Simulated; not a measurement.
One change: `BCN[SiH2]C` becomes `C[SiH2]NCF`.

PBE0-D4/def2-TZVP geometries, multiplicity 1. Each molecule was computed in one conformer, which needn't be the lowest.

```
                                        property  `BCN[SiH2]C`
               LUMO energy (PBE/def2-TZVPP) / eV         -2.44
              LUMO energy (PBE0/def2-TZVPP) / eV         -1.41
size of the dipole moment (B3LYP/def2-TZVPP) / D          0.53
               HOMO energy (PBE/def2-TZVPP) / eV         -5.40
         HOMO–LUMO gap (ωB97M-V/def2-TZVPP) / eV          9.54
            HOMO–LUMO gap (PBE0/def2-TZVPP) / eV          5.30
```

**Question.** Give the same properties after the change, and the shifts. (Best estimate.)

**Answer.** Computed: 
| property | `C[SiH2]NCF` | shift |
| --- | --- | --- |
| LUMO energy (PBE/def2-TZVPP) / eV | -0.09 | 2.35 |
| LUMO energy (PBE0/def2-TZVPP) / eV | 0.72 | 2.13 |
| size of the dipole moment (B3LYP/def2-TZVPP) / D | 1.76 | 1.23 |
| HOMO energy (PBE/def2-TZVPP) / eV | -6.22 | -0.82 |
| HOMO–LUMO gap (ωB97M-V/def2-TZVPP) / eV | 12.13 | 2.59 |
| HOMO–LUMO gap (PBE0/def2-TZVPP) / eV | 8.34 | 3.04 |

With PBE0 the HOMO falls by 0.90 eV and the LUMO rises by 2.13 eV, so the gap widens by about 3.03 eV. PBE moves the HOMO by -0.82 eV and ωB97M-V by -0.91 eV. Dipoles are sizes alone; their direction can turn.

B3LYP here is the variant with VWN-RPA as its local correlation; programs differ in this.

Positive LUMOs are unbound, so they and the gaps depend on the basis.

Wall times of runs on species here (13 to 15 atoms): PBE0-D4/def2-TZVPP single point (2 runs), 3.6 to 3.9 s each; wB97M-V/def2-TZVPP single point (2 runs), 14 to 16 s each; PBE0-D4/def2-TZVP relaxation (2 runs), 48 s to 2.6 min each. They ran on 4 threads of Arm Neoverse V1. The hosts were shared with other jobs. The program was a development build.
